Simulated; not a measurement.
The numbers below are computed, except where a source is named.
All-electron atom: the radon ion Rn60+ in [Ar] 3d8. Code: a radial shooting solver on a logarithmic mesh with Libxc functionals. Model: scalar-relativistic Kohn-Sham, PBE, spin-unpolarised, spherical densities, point nucleus.

Normalised radial functions P(r) = r R(r), r in bohr:

r	1s	3s
0.001717	3.6900	0.6798
0.002131	4.2133	0.7688
0.002645	4.7698	0.8591
0.003283	5.3429	0.9453
0.004074	5.9068	1.0192
0.005056	6.4247	1.0693
0.006275	6.8482	1.0802
0.007788	7.1190	1.0329
0.009666	7.1742	0.9057
0.012	6.9569	0.6781
0.01489	6.4318	0.3365
0.01848	5.6051	-0.1155
0.02293	4.5398	-0.6440
0.02846	3.3583	-1.1721
0.03533	2.2205	-1.5734
0.04384	1.2776	-1.6867
0.05441	0.6188	-1.3626
0.06753	0.2422	-0.5438
0.08382	0.0728	0.6470
0.104	0.0158	1.8780
0.1291	0.0023	2.7083
0.1602	0.0002	2.8199
0.1989	0.0000	2.2425
0.2468	0.0000	1.3535
0.3063	0.0000	0.5991
0.3802	0.0000	0.1838
0.4718	0.0000	0.0361

1s: eigenvalue -102558 eV, 0 radial nodes, <r> = 0.0150 bohr, 90 % of the charge inside 0.0276 bohr. 3s: eigenvalue -7943.2 eV, 2 radial nodes at r = 0.0176, 0.0749 bohr, <r> = 0.159 bohr, 90 % of the charge inside 0.232 bohr.

Timing: the calculation behind this took 0.11 s on one thread (processor not recorded).
